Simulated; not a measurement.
U55+, 37 electrons, occupied as [Kr] 4d1.

Calculated with a radial shooting solver on a logarithmic mesh with Libxc functionals: scalar-relativistic Kohn-Sham, PBE, spin-unpolarised, spherical densities, point nucleus.

Energy parts (hartree):
part                       energy
total                 -25648.4923
kinetic                30606.2303
electron-nucleus      -60614.5746
Hartree                 4708.5022
exchange-correlation    -348.6502

Orbitals (lengths in bohr, moments of r in powers of bohr; <r^-3> diverges for s and p1/2; r(max) is where P^2 peaks):
orbital  occ.  eigenvalue (hartree)    r(max)  <r^-3>      <r^2>  <1/r>
1s          2             -4378.614  0.008112       -  0.0002612  123.1
2s          2             -909.0942   0.04824       -   0.003897  29.01
2p          6             -773.6732   0.04125   47620   0.003487  24.17
3s          2             -308.4706    0.1357       -    0.02436  10.84
3p          6             -270.5636    0.1382   11960    0.02589  9.486
3d         10             -238.9601    0.1126    1334    0.02130  8.798
4s          2             -145.4494    0.2882       -    0.09609  5.222
4p          6             -131.4627    0.3024    4078     0.1059  4.709
4d          1             -118.8969    0.2962   450.1     0.1048  4.392

The highest occupied level is 4d at -3235.4 eV. The density falls to 0.001 e/bohr^3 at r = 0.81 bohr. For comparison, the ionisation energy in NIST's Atomic Spectra Database is 3301 eV (theoretical). In exact Kohn-Sham theory the highest level is minus the ionisation energy; the functional's error, spin-orbit coupling or QED terms that a run lacks, the filling of open shells and the uncertainty of a tabulated value can all part the two.

Beside tabulated values, note that spin-unpolarised runs miss the spin-polarisation part of the exchange energy of open shells, and scalar-relativistic runs lack spin-orbit coupling.

The calculation behind this took 0.12 s of wall time on one thread (processor not recorded).
